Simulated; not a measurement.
All-electron atom: Ti11+ in [Ne] 3s1.

Method: non-relativistic Kohn-Sham, r2SCAN, spin-polarised, spherical densities, point nucleus; open shells are filled with parallel spins first; meta-GGA in the generalised Kohn-Sham scheme; computed with a radial shooting solver on a logarithmic mesh with Libxc functionals.

Energy parts (Ry):
total: -1603.72412
kinetic: 1602.90950
electron-nucleus: -3554.67133
Hartree: 416.88038
exchange-correlation: -68.84267

Orbitals (lengths in bohr, moments of r in powers of bohr; r(max) is where P^2 peaks; r(90%) holds 90 % of the orbital's charge):
orbital  occ.  eigenvalue (Ry)   r(max)   <1/r>     <r^2>  r(90%)
1s up       1        -378.0262  0.04613   21.53  0.006602   0.125
1s down     1        -377.9792  0.04614   21.53  0.006603   0.125
2s up       1        -59.33077   0.2693   4.564    0.1227   0.499
2s down     1        -59.28673   0.2695   4.561    0.1226   0.499
2p up       3        -52.88711   0.2187   4.488    0.1002   0.468
2p down     3        -52.82809   0.2188   4.488   0.09999   0.467
3s up       1        -20.58751   0.7934   1.667    0.8286    1.24
3s down     0        -19.55772   0.7994   1.663    0.8493    1.26
3p up       0        -18.65879   0.7872   1.607    0.8381    1.26
3p down     0        -17.74012   0.7940   1.599    0.8646    1.29
4s up       0         -9.71165    1.610  0.9016     2.966    2.31

The highest occupied level is 3s up at -280.11 eV. For comparison, the ionisation energy in NIST's Atomic Spectra Database is 291.50 eV (semi-empirical). In exact Kohn-Sham theory the highest level is minus the ionisation energy, but local and semilocal functionals leave it too shallow, through self-interaction and a potential that decays too fast; potentials with the right tail come closer. The density falls to 0.001 e/bohr^3 at r = 1.74 bohr.

Run time: the run behind this took 0.13 s (wall time) on one thread (processor not recorded).
